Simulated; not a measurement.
System: C$_{5}$H$_{11}$O (charge 0, doublet). It need not be the lowest isomer of its formula. SMILES: C[C](C)CCO
Geometry from a B3LYP-D3(BJ)/def2-TZVP optimisation:
```
C
C 1 1.4902
H 2 1.0921 1 111.77
H 2 1.0941 3 108.29 1 -123.25
H 2 1.1024 3 106.81 4 -113.77
C 1 1.4902 2 118.43 3 -166.80
H 6 1.0921 1 111.77 2 166.80
H 6 1.0941 7 108.29 1 123.25
H 6 1.1024 7 106.81 8 113.77
C 1 1.4935 2 119.60 3 30.69
H 10 1.0941 1 110.62 2 -158.22
H 10 1.0941 11 107.30 1 -120.75
C 10 1.5303 11 107.48 12 -115.34
H 13 1.0969 10 109.68 11 -63.18
H 13 1.0969 14 107.97 10 119.48
O 13 1.4256 14 110.74 15 121.39
H 16 0.9625 13 108.89 14 -59.87
```
Charge 0, spin multiplicity 2.

Property: atomisation energy (electronic, to ground-state atoms), in kJ/mol. Correlated levels leave the core frozen unless marked. Open shells are spin-unrestricted. Spin-orbit coupling is left out. No relativistic terms. The coupled-cluster limit lacks core correlation, which all-electron functionals hold. CBS marks a two-point X^-3 extrapolation of the correlation energy; Hartree-Fock from the larger set. [CCSD(T)-MP2]/basis is that difference in the basis named.

```tsv
level	program	atomisation energy (kJ/mol)
HF/STO-3G	unnamed code	6058.0
SVWN5/def2-TZVPD	unnamed code	7594.9
BLYP-D3(BJ)/def2-TZVPD	unnamed code + dftd3	6629.2
revPBE-D4/def2-TZVPD	unnamed code + dftd4	6644.4
r2SCAN/def2-TZVPD	unnamed code	6670.1
r2SCAN-D4/def2-TZVPD	unnamed code + dftd4	6678.5
B97M-V/def2-TZVPD	unnamed code	6649.7
PBE0/6-31G*	unnamed code	6681.5
r2SCANh-D4/def2-TZVPD	unnamed code + dftd4	6648.9
r2SCANh/def2-TZVPD	unnamed code	6640.1
HSE06/def2-TZVPD	unnamed code	6681.1
CAM-B3LYP-D3(BJ)/def2-TZVPD	unnamed code + dftd3	6685.4
LC-wPBE-D3(BJ)/def2-TZVPD	unnamed code + dftd3	6685.3
PBE-QIDH/def2-TZVPD	unnamed code	6614.8
MP2/cc-pVDZ	unnamed code	6246.1
SCS-MP2/6-31G*	unnamed code	6084.6
CCSD(T)/6-31G	unnamed code	5740.8
CCSD(T)/6-31G*	unnamed code	6078.2
CCSD(T) with core electrons/cc-pwCVTZ	unnamed code	6526.4
RI-MP2/CBS(cc-pVTZ,cc-pVQZ)+[CCSD(T)-MP2]/cc-pVDZ	unnamed code	6659.4
RI-MP2/CBS(cc-pVTZ,cc-pVQZ)+[CCSD(T)-MP2]/cc-pVTZ	unnamed code	6652.0
```
